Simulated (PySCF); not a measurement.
H3O (SMILES [OH3+]), charge +1, singlet, at a GFN2-xTB geometry.

Here is a job for PySCF.
```python
from pyscf import gto, scf

mol = gto.M(
    atom='''
O     0.070940    0.002888    0.031336
H    -0.025127    0.805022   -0.529842
H     0.027376   -0.824717   -0.498515
H    -0.569771   -0.003407    0.777672
''',
    basis='def2-tzvp',
    charge=1,
    spin=0,
    verbose=4,
)

mf = scf.RHF(mol)
mf.kernel()
```

Question: Give the number of basis functions at the level HF/def2-TZVP (PySCF).

Answer: 49

Question: What is the computed Mulliken (on the basis functions themselves) charges in atom order (HF/def2-TZVP)?

Answer: O1 -0.46, H2 0.49, H3 0.49, H4 0.49

Question: Predict the HOMO-LUMO gap from HF/def2-TZVP.

Answer: 21.81 eV

Question: Predict the nuclear repulsion energy from HF/def2-TZVP.

Answer: 13.8848 Eh

Question: What is the computed HOMO energy (HF/def2-TZVP)?

Answer: -25.92 eV

Question: What total energy does HF/def2-TZVP give?

Answer: -76.338415 Ha
